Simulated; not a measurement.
A set of 12 reactions (ligand exchange), with CCSD(T)/CBS values in kJ/mol:

| reaction | ΔE |
| --- | --- |
| `C[CH2][GeH2][NH2]` + H–F → `[NH2][GeH2][F]` + `CC` | -90.3 |
| `BN(C=C)[SiH2]Cl` + `F[Si](F)(S)Cl` → `F[Si](F)(Cl)S[SiH2]Cl` + `BNC=C` | -21.8 |
| `C[O][In]([CH3])[OH]` + CH₃OH → `C[O][In]([CH3])[O]C` + H₂O | 3.6 |
| `N=CC(F)[SiH3]` + `O[SiH](S)Cl` → `[SiH3]O[SiH](S)Cl` + `N=CCF` | -128.7 |
| `[OH][GaH][BH][SiH3]` + `[CH3][Ge][OH]` → `[CH3][Ge][O][SiH3]` + `[BH2][GaH][OH]` | -102.1 |
| `[OH][GaH][BH][SiH3]` + `[SiH3]S` → `[SiH3]BS[SiH3]` + `[OH][GaH2]` | -101.3 |
| `[OH][GaH][BH][SiH3]` + `[NH2][Zn][OH]` → `[OH][Zn][NH]B[SiH3]` + `[OH][GaH2]` | -159.2 |
| `CB[NH][GaH2]` + `F[SiH2]N[SiH3]` → `F[SiH2][N]([SiH3])[GaH2]` + `CBN` | -23.9 |
| `[BH2][GaH][Se]C` + `C[NH][GeH3]` → `B[N](C)[GeH3]` + `C[Se][GaH2]` | -167.3 |
| `CC(C)(C)C[Si](Cl)(Cl)Cl` + HCl → `Cl[Si](Cl)(Cl)Cl` + `CC(C)(C)C` | -85.0 |
| `[SiH3]O[SiH2]CCl` + `O[SiH3]` → `[SiH3]O[SiH2]O[SiH3]` + `CCl` | -130.7 |
| `[SiH3]O[SiH2]CCl` + `[NH2][AlH2]` → `[AlH2][NH][SiH2]CCl` + `O[SiH3]` | 43.0 |

Isolated molecules relaxed with PBE0-D4/def2-TZVP; ΔE leaves out vibrations. CCSD(T)/CBS adds triple-zeta CCSD(T) − MP2 to the extrapolated MP2 energy (def2 sets, frozen cores). This one scheme is used for every species. DFT in def2-TZVPP. B3LYP here is the variant with VWN-RPA as its local correlation; programs differ in this. def2 core potentials past Kr. For Ga, Ge, In, Se outer-core shells are correlated without core-valence functions, which leaves a few kJ/mol of doubt a bond. Scalar relativity is left out up to krypton. Each species was taken in one conformer, which may not be the lowest. Close contacts that the SMILES don't draw, and that count in the energies: Cl···Al 2.61 Å in `[AlH2][NH][SiH2]CCl`.

Task: Give the mean, mean absolute and largest difference (level minus CCSD(T)/CBS, kJ/mol) for: PBE-D4, B3LYP-D4, ωB97X-V, ωB97M-V, r2SCAN, PBE0, B3LYP, HF/def2-TZVPP, MP2/def2-TZVPP, SCS-MP2/def2-TZVPP, CCSD/def2-TZVPP, HF/def2-QZVPP, HF/CBS(def2), MP2/CBS(def2). (Estimate.)

Result: The calculation gave: 
```tsv
level	mean	mean absolute	largest
PBE-D4	2.0	8.3	25.2
B3LYP-D4	-2.4	3.8	-14.3
ωB97X-V	-1.2	3.3	-15.3
ωB97M-V	-2.3	4.2	-11.5
r2SCAN	-2.9	6.4	-17.0
PBE0	0.2	7.1	16.4
B3LYP	-2.3	6.8	-25.0
HF/def2-TZVPP	-7.3	16.1	-37.0
MP2/def2-TZVPP	-3.3	4.1	-11.1
SCS-MP2/def2-TZVPP	-3.7	5.8	-12.6
CCSD/def2-TZVPP	-0.5	3.3	-6.1
HF/def2-QZVPP	-8.2	17.0	-39.5
HF/CBS(def2)	-8.3	17.1	-39.9
MP2/CBS(def2)	-2.6	3.1	-8.7
```

The largest T1 diagnostic in the set is 0.017, for `[OH][Zn][NH]B[SiH3]` (customary mark 0.02).

CCSD(T)/CBS is a level of theory with its own doubt, and the functionals carry their triple-zeta basis error, so these figures describe this set and don't rank the functionals.

Wall-clock times of runs on species here (2 to 20 atoms): PBE-D4/def2-TZVPP single point (43 runs), 0.2 to 15 s each on 2 to 4 threads, plus one NVIDIA H100 GPU for 5 of the runs; wB97X-V/def2-TZVPP single point (43 runs), 0.4 to 19 s each on 2 to 4 threads, plus one NVIDIA H100 GPU for 5 of the runs; MP2/def2-QZVPP single point (30 runs), 4 to 45 s each on 2 to 4 threads, plus one NVIDIA H100 GPU for 7 of the runs; PBE0-D4/def2-TZVP vibrational analysis (38 runs), 0.8 s to 7.9 min each on 2 to 4 threads, plus one NVIDIA H100 GPU for 3 of the runs. They ran on various AMD EPYC, Arm Neoverse and Intel Xeon processors (where recorded). Some hosts and some GPUs were shared with other jobs. The program was a development build.
